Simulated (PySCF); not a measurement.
PPAsSb tetrahedron, AsP2Sb.
Cartesian coordinates in Å at the PBE0-D3(BJ)/def2-SVP level; atoms count from 1:
```
atom  x, y, z in Å
P1    -1.162    0.606   -0.513
P2    -0.470   -0.867    1.004
As3    0.793    1.062    0.670
Sb4    0.839   -0.801   -1.161
```

NICS is the negative of the GIAO shielding at a point without a nucleus: at the ring centre (0) and 1 Å above and below it (1); zz is the component along the ring normal. Level: GIAO B3LYP/pcSseg-1 (def2-TZVP on Sb) (PySCF, non-relativistic apart from core potentials, gas phase) on the PBE0-D3(BJ)/def2-SVP geometry, one conformer. Atoms past krypton carry core potentials. Spin–orbit coupling is left out although an atom past zinc is present.

Ring bond lengths (Å): P1–P2 2.225, P2–As3 2.329, As3–P1 2.330.

Task: What do the NICS probes read (ppm)?

Result: 
```json
{"ring": "P1–P2–As3", "type": "3-membered ring with As and 2 P", "NICS(0)": "-54.6", "NICS(1), two faces": "-54.6 / -19.3", "NICS(1)zz, two faces": "-84.2 / -43.6", "rms pucker (Å)": "0.00", "centre to ring atoms, mean (Å)": "1.32"}
```

Task: What do they say, and how far can they be read as aromaticity?

Result: 
- P1–P2–As3: mean NICS(1)zz -63.9 ppm, shielded. Sb4, outside the ring, lies 1.19 Å from a NICS(1) probe. The two faces differ by 40.6 ppm, so no symmetry operation interchanges them. NICS(0) lies 18 ppm below the mean NICS(1).

Task: At the second NICS(1) probe listed for ring P1–P2–As3, 1 Å off the ring, what do the in-plane components average?

Result: The isotropic value is a third of the trace: (3 × -19.3 − (-43.6))/2 = -7.2 ppm.

Task: What are the shieldings of the ring atoms and their hydrogens in the same run (means over atoms taken as equivalent)?

Result: 
| atoms | environment | σ isotropic (ppm) |
| --- | --- | --- |
| P1 (×2) | phosphorus bonded to As, P and Sb | 751.9 |
| As3 | arsenic bonded to 2 P and Sb | 2409.0 |

Task: How do the values depend on the level or the medium?

Result: 
| level | NICS(0), P1–P2–As3 | mean NICS(1)zz, P1–P2–As3 |
| --- | --- | --- |
| B3LYP/pcSseg-1 (def2-TZVP on Sb), gas | -54.6 | -63.9 |
| PBE0/pcSseg-1 (def2-TZVP on Sb), gas | -55.2 | -64.5 |

The geometry is the same throughout.

Wall time of the runs with 4 atoms in the input: PBE0/pcSseg-1 Sb:def2-TZVP NMR shielding, 17 s; B3LYP/pcSseg-1 Sb:def2-TZVP NMR shielding, 17 s. They ran on one thread (processor not recorded). The times give a sense of scale, and aren't a controlled comparison.
